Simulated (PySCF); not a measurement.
## Telling isomers of C₇H₇N apart by NMR

[PySCF 2.14: σ from GIAO-PBE0/pcSseg-1; geometry from GFN2-xTB; spin–spin couplings from B3LYP/pcJ-1 (spin–dipole term left out of most H,H and C,H couplings); relativity neglected; equivalent nuclei averaged; no solvent; one computed conformer]

Chemical shifts δ = σref − σ; TMS for ¹H (σ = 31.72 ppm) and ¹³C (σ = 186.93 ppm), all at this level. Multiplet labels drop J under 1 Hz and among equivalent protons, and merge close values. Unscaled 3J(H,H) run several per cent high. Where no couplings were computed, multiplicities follow the n + 1 count of equivalent neighbours, and m marks all less simple cases (inequivalent or close neighbours, rings, F or P nearby). Shifts are as computed. Against solution values, carbons near 30 ppm lie about +3 ppm off and those near 130 ppm about +5 ppm. Of 1211 compounds with measured shifts, 218 miss one by over three times the rms of a fit or turn the order of signals round; such compounds aren't used in these exercises.

(1) Tabulate the signals of `N#C[C@@H]1[C@H]2C[C@@H]3[C@H]2[C@H]13`, `C=Cc1ccccn1` and their relative energies.

(2) What is the quickest way to tell N#C[C@@H]1[C@H]2C[C@@H]3[C@H]2[C@H]13 from C=Cc1ccccn1?

## Answers

(1) 
```json
{"SMILES": "N#C[C@@H]1[C@H]2C[C@@H]3[C@H]2[C@H]13", "carbon types": "1×C 5×CH 1×CH2", "δC": "127.4, 44.5, 38.2, 36.4, 35.3, 22.9, 19.7", "δH": "3.31 (m, 1H), 2.77 (m, 1H), 2.64 (m, 1H), 2.32 (m, 1H), 2.02 (m, 1H), 1.86 (m, 1H), 1.78 (m, 1H)", "E rel. (kcal/mol)": "53.2"}
{"SMILES": "C=Cc1ccccn1", "carbon types": "1×C 5×CH 1×CH2", "δC": "160.4, 155.4, 142.7, 142.7, 128.8, 128.3, 126.8", "δH": "8.92 (dd, 1H), 7.90 (td, 1H), 7.49 (d, 1H), 7.22 (dd, 1H), 7.19 (d, 1H), 6.88 (dd, 1H), 5.89 (d, 1H)", "E rel. (kcal/mol)": "0.0"}
```

Energies are electronic energies at PBE0/pcSseg-1 on these geometries, without zero-point or thermal terms, each for the one conformer computed, which needn't be the lowest.

(2) Both give the same number of carbon signals, with the same numbers of each carbon type, so the positions decide. The first has an sp3 CH in a ring at 44.5 ppm, the second an aromatic CH next to a ring nitrogen at 155.4 ppm. Their most deshielded carbons lie at 127.4 and 160.4 ppm. In the proton spectra the most deshielded non-exchanging signals are 3.31 (m, 1H) and 8.92 (dd, J = 5.4, 1.6 Hz, 1H).

Wall-clock times with 15 atoms in the input: PBE0/pcSseg-1 NMR shielding (2 runs), 23 to 41 s each; B3LYP/pcJ-1 indirect spin-spin coupling, 1.8 min. They ran on one thread (processor not recorded). Each time covers all that its run computed.
